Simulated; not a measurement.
CH7ClOSi2 can be A, `O[SiH2]C[SiH2]Cl`, or B, `[SiH3]O[SiH2]CCl`.

Program: an electronic-structure code. Geometries: PBE0-D4/def2-TZVP. ΔE: electronic, gas phase. CCSD(T)/CBS is the MP2 limit (def2-TZVPP, def2-QZVPP) plus CCSD(T) − MP2 in def2-TZVPP, frozen cores. DFT in def2-TZVPP. One conformer a species, not always the lowest.

A:

```xyz
12

O     2.0116   -0.7194    0.3540
Si    0.5792   -0.7333    1.1729
C    -0.8523   -0.2576    0.0686
Si   -0.4712    1.1609   -1.0697
Cl   -2.2002    1.8159   -1.9884
H     2.1987   -1.4360   -0.2529
H     0.3248   -2.0756    1.7664
H     0.7334    0.2765    2.2464
H    -1.6982    0.0214    0.7078
H    -1.1722   -1.1150   -0.5326
H     0.0889    2.3134   -0.3250
H     0.4574    0.7487   -2.1475
```

B:

```xyz
12

Si   -0.637    1.891    0.711
O    -1.036    0.394    0.170
Si   -0.525   -1.147    0.049
C     1.030   -1.228   -1.001
Cl    2.284   -0.201   -0.245
H     0.170    1.797    1.954
H     0.129    2.621   -0.330
H    -1.901    2.617    0.992
H    -1.591   -1.942   -0.612
H    -0.217   -1.705    1.390
H     1.427   -2.242   -1.067
H     0.867   -0.854   -2.012
```

Q: Which is lower in electronic energy at CCSD(T)/CBS, and by how much? (Best estimate.)

A: the program gave: A, by 73.3 kJ/mol.

Q: Give E(B) − E(A) in kJ/mol with PBE-D4, CCSD/def2-TZVPP, CCSD(T)/def2-TZVPP, r2SCAN-D4, HF/def2-TZVPP, MP2/def2-TZVPP, PBE0-D4. (Estimate.)

A: the program gave: PBE-D4 80.4, CCSD/def2-TZVPP 70.2, CCSD(T)/def2-TZVPP 71.7, r2SCAN-D4 78.5, HF/def2-TZVPP 56.6, MP2/def2-TZVPP 78.0, PBE0-D4 81.0. None reverses the order clearly.

Largest T1 diagnostic: 0.011.

In def2-TZVPP, CCSD(T) changes the Hartree–Fock value by +15.1 kJ/mol (the triples alone add +1.5 kJ/mol) and MP2 changes it by +21.4 kJ/mol.

Wall times of runs on species here (12 atoms): PBE-D4/def2-TZVPP single point (2 runs), 3.4 to 3.5 s each; PBE0-D4/def2-TZVPP single point (2 runs), 4.6 to 5.5 s each; r2SCAN-D4/def2-TZVPP single point (2 runs), 7 to 7.5 s each; PBE0-D4/def2-TZVP relaxation (2 runs), 65 to 67 s each; PBE0-D4/def2-TZVP vibrational analysis, 3.6 min; CCSD(T)/def2-TZVPP single point (2 runs), 4.1 to 4.4 min each. They ran on 4 threads of Arm Neoverse V1 or Arm Neoverse V2. The hosts were shared with other jobs. The program was a development build.
